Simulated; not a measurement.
Two structures of CH3BF2O, closed shell, reached by relaxing down either side of one saddle point (PBE0-D4/def2-TZVP). Energies are electronic, without zero-point energy. Program: an electronic-structure code. Basis: def2-TZVPP and def2-QZVPP. Cores are frozen in the correlated methods. Extrapolation: Hartree–Fock as exp(−7.88 √X), correlation as X^−2.97. First:

| atom | x (Å) | y (Å) | z (Å) |
| --- | --- | --- | --- |
| B1 | 0.1058 | -1.2344 | -0.0867 |
| H2 | 1.2246 | -1.5354 | -0.3969 |
| F3 | -0.9240 | -1.7525 | -0.7755 |
| F4 | -0.1409 | -1.0100 | 1.2299 |
| O5 | 0.0825 | 0.4743 | -0.7347 |
| C6 | -0.0698 | 1.4011 | 0.0266 |
| H7 | -0.0782 | 2.4262 | -0.3657 |
| H8 | -0.2001 | 1.2307 | 1.1030 |

Second:

B1  (-0.632, -1.163, -0.116)
H2  (1.250, 0.435, 0.512)
F3  (-1.674, -1.881, -0.494)
F4  (0.383, -1.799, 0.458)
O5  (-0.640, 0.158, -0.325)
C6  (0.437, 0.998, 0.050)
H7  (0.809, 1.506, -0.841)
H8  (0.068, 1.745, 0.755)
(Å)

(1) Which bonds change from the first to the second?

(2) Give the saddle point's structure and its height above each. (To be estimated.)

T1 diagnostic: at most 0.016.

## Answers

(1) BHF₂ ([F][BH][F]) + CH₂O ([CH2][O]) → CH₃BF₂O ([CH3][O][B]([F])[F]); bonds formed: H2–C6; dative contacts that become bonds: B1–O5; bonds broken: B1–H2.

(2) Computed: 1.147 eV above the first and 3.280 eV above the second (CCSD(T) at an estimated basis limit (MP2 extrapolated from triple and quadruple zeta, plus CCSD(T) − MP2 in triple zeta)).
```
8
angstrom
B -0.0966 -0.9574 -0.0319
H 1.0213 -0.4210 -0.2065
F -0.6220 -1.4808 -1.1399
F -0.2113 -1.5972 1.1323
O -1.0905 0.5487 0.2248
C 0.0187 1.0781 0.0521
H 0.3244 1.4625 -0.9343
H 0.6560 1.3671 0.9033
```

Labels in which every atom is bracketed show which atoms are joined, not bond orders.

For scale, one of the runs: CCSD(T)/def2-TZVPP, 197 basis functions (an equivalent command: `dft run in.yaml --threads 4`). Time: 64 s of wall clock on 4 CPU threads; the host was shared. Peak host memory: 2.6 GiB.
